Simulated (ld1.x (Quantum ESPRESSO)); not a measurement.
## PW91 TM dataset for nickel (Ni), scalar-relativistic all-electron reference.

- Element: nickel
- Generator: ld1.x (Quantum ESPRESSO) 7.5
- Type: norm-conserving Troullier–Martins (Kleinman–Bylander form)
- Functional: PW91
- Relativity: scalar-relativistic
- Frozen core: [Ne]
- Valence charge: 18
- Reference configuration: 3s2 3p6 3d9 4s1 4p0
- Partial waves: 3s (bound): rc 1.05 bohr; 3p (bound): rc 1.00 bohr; 3d (bound): rc 1.35 bohr
- Local potential: all-electron potential smoothed inside 1.10 bohr (lloc = -2)
- Core correction: Bessel-smoothed model core inside 0.90 bohr

Occupied shells without a wave of their own: 4s. They enter only through the test configuration that unscreens the potential, and ld1.x also counts them in the model core charge.

All-electron outer shells of the reference configuration (PW91, scalar-relativistic, ld1.x):

```
shell  level (eV)  outermost node (bohr)  outermost maximum (bohr)
   2s     -976.49                   0.07                      0.21
   2p     -839.58                      –                      0.16
   3s     -106.00                   0.30                      0.64
   3p      -66.51                   0.27                      0.65
   3d       -4.72                      –                      0.63
   4s       -4.54                   0.93                      2.35
   4p       -0.80                   1.02                      3.64
```

Results:

```
Cutoffs needed           : 160 Ry and 260 Ry (the cutoffs (Ry, on a coarse ladder) from which the occupation-weighted sum of valence levels, in a spherical-Bessel basis at the reference potential, stays within 10 and 1 mRy of its value at 400 Ry)
Ghost test               : no extra level below or beside the all-electron valence levels (s, p, d, f tested) (spherical-Bessel basis up to 400 Ry, 20 bohr box)
Largest excitation error : -1798 meV (all-electron minus pseudo) for 3s2 3p6 3d8 4s0 4p0, out of 7 test configurations
```

The potential misses its own reference levels by up to 0.7 eV. ld1.x takes every shell without a wave as core, so the model core holds the 4s electrons as well and exchange and correlation see them twice. This cancels in the reference configuration, but the file is broken for other ones, and its errors say nothing about a proper core correction.

Generation and tests took about 3.1 s on one core of a shared server CPU.
